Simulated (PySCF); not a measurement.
Nuclear repulsion and electron count by hand

System: CaCl₂, singlet, at a GFN2-xTB geometry (such geometries of metal compounds can be far from the true shape). Level: HF/6-31G* in PySCF. Sums are taken with unrounded values, so a last digit can differ.

Coordinates (Å):

```
atom         x         y         z
----  --------  --------  --------
Ca1    0.20833  -0.77248  -0.00232
Cl2    1.27221   0.83466  -1.36524
Cl3   -1.51731   0.07415   1.36796
```

Q: Work out the nuclear repulsion energy and the numbers of alpha and beta electrons.

A: In atomic units each pair adds Z_i Z_j / r_ij, with r in bohr (1 bohr = 0.529177 Å).
| pair | r (Å) | r (bohr) | Z_i Z_j | term (Eh) |
|---|---|---|---|---|
| Ca1-Cl2 | 2.3606 | 4.4608 | 340 | 76.2189 |
| Ca1-Cl3 | 2.3606 | 4.4608 | 340 | 76.2189 |
| Cl2-Cl3 | 3.9787 | 7.5187 | 289 | 38.4375 |
The sum is 190.8754 Eh; PySCF gives 190.8754 Eh. The atomic numbers add up to 54, so at charge +0 there are 54 electrons; multiplicity 1 means 0 unpaired, so 27 alpha and 27 beta.
